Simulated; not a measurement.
Program: an electronic-structure code. Geometries: PBE0-D4/def2-TZVP. ΔE: electronic, gas phase. CCSD(T)/CBS is the MP2 limit (def2-TZVPP, def2-QZVPP) plus CCSD(T) − MP2 in def2-TZVPP, frozen cores. Functionals use def2-TZVPP. B3LYP here is the variant with VWN-RPA as its local correlation; programs differ in this. One conformer a species, not always the lowest. Close contacts that the SMILES don't draw, and that count in the energies: Cl···Al 2.55 Å in `[CH3][Al]([CH3])[O]BCl`.

Reaction (ligand exchange at a B–C bond): `OC(F)BCl` + `[CH3][Al]([CH3])[OH]` → `[CH3][Al]([CH3])[O]BCl` + `OCF`

| level | ΔE (kJ/mol) |
| --- | --- |
| PBE-D4 | -177.1 |
| B3LYP-D4 | -178.3 |
| B2PLYP | -177.0 |
| PBE | -172.8 |
| CCSD/def2-TZVPP | -178.9 |
| HF/def2-QZVPP | -178.9 |
| SCS-MP2/def2-QZVPP | -183.0 |
| CCSD/CBS(def2) | -178.7 |

Q: What does CCSD(T)/CBS give? (Best estimate.)

A: the program gave: -181.3 kJ/mol. The listed levels differ from it by 4.2, 3.0, 4.3, 8.5, 2.4, 2.4, -1.7, 2.6 kJ/mol.

Largest T1 diagnostic among the species: 0.013.

From PBE to PBE0 (25 % exact exchange), in def2-TZVPP and without D4, ΔE moves by −5.3 kJ/mol. The D4 term adds −6.8 kJ/mol with B3LYP and −3.9 kJ/mol with PBE0; it sums over pairs of atoms, weighted by their polarisabilities, and B3LYP, whose exchange is more repulsive, gets the larger term.

CCSD(T)/CBS has its own doubt, a few kJ/mol and more with outer-core shells, so smaller differences from it don't rank the levels.

Wall times of runs on species here (6 to 13 atoms): PBE0-D4/def2-TZVPP single point (4 runs), 0.9 to 6.5 s each on 2 threads, plus one NVIDIA H100 GPU for one of the runs; PBE0-D4/def2-TZVP vibrational analysis (3 runs), 24 s to 4.7 min each on 2 threads. They ran on AMD EPYC 7R13 or Arm Neoverse V2 (where recorded). Some hosts and some GPUs were shared, and the program was a development build.
